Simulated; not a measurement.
Reactions of C$_{2}$H$_{7}$GaO$_{3}$ (`C[O][Ga]([OH])[O]C`).

Computed with an electronic-structure code on PBE0-D4/def2-TZVP structures; ΔE is electronic, products minus reactants. CBS: MP2 limit from def2 TZ/QZ plus the TZ coupled-cluster correction, frozen cores. This one scheme is used for every species. DFT in def2-TZVPP. Elements past krypton have def2 core potentials. For Br, Ga, Ge, Mg, Zr outer-core shells are correlated without core-valence functions, which leaves a few kJ/mol of doubt a bond. Scalar relativity is left out up to krypton. One conformer a species, not always the lowest.

```csv
reaction,r2SCAN-D4 (kcal/mol),CCSD(T)/CBS(def2) (kcal/mol)
`C[O][Ga]([OH])[O]C` + `[CH3][Zr]([NH2])([OH])[OH]` → `C[O][Zr]([CH3])([NH2])[OH]` + `C[O][Ga]([OH])[OH]`,-3.7,-3.6
`C[O][Ga]([OH])[O]C` + `F[SiH2]S[SiH2]Cl` → `C[O][Ga]([OH])[Cl]` + `CO[SiH2]S[SiH2]F`,-15.9,-15.1
`C[O][Ga]([OH])[O]C` + `C[O][GeH]([SH])[Cl]` → `C[O][Ga]([OH])[SH]` + `C[O][GeH]([Cl])[O]C`,-8.1,-8.1
`C[O][Ga]([OH])[O]C` + `[OH][Mg][O][SiH3]` → `C[O][Ga]([OH])[OH]` + `C[O][Mg][O][SiH3]`,-1.0,-1.2
`C[O][Ga]([OH])[O]C` + `NO` → `C[O][Ga]([OH])[OH]` + `CON`,-5.8,-5.5
`C[O][Ga]([OH])[O]C` + `BOC` → `C[O][Ga]([O]C)[O]C` + `BO`,3.1,3.2
`C[O][Ga]([OH])[O]C` + `NB(F)Br` → `C[O][Ga]([OH])[Br]` + `COB(N)F`,-30.2,-29.4
`C[O][Ga]([OH])[O]C` + `C[O][AlH][Br]` → `C[O][Ga]([OH])[Br]` + `C[O][AlH][O]C`,-10.4,-9.4
`C[O][Ga]([OH])[O]C` + `O[SiH](Cl)Cl` → `CO[SiH](Cl)Cl` + `C[O][Ga]([OH])[OH]`,-2.4,-2.8
```

Largest T1 diagnostic: 0.016, for `[CH3][Zr]([NH2])([OH])[OH]`.

Wall-clock times of runs on species here (5 to 16 atoms): PBE0-D4/def2-TZVPP single point (24 runs), 0.51 to 11 s each on 2 to 4 threads, plus one NVIDIA H100 GPU for 6 of the runs; PBE0-D4/def2-TZVP vibrational analysis (14 runs), 9 s to 9.2 min each on 2 to 4 threads, plus one NVIDIA H100 GPU for 4 of the runs. They ran on various AMD EPYC and Arm Neoverse processors (where recorded). Some hosts and some GPUs were shared with other jobs. The program was a development build.
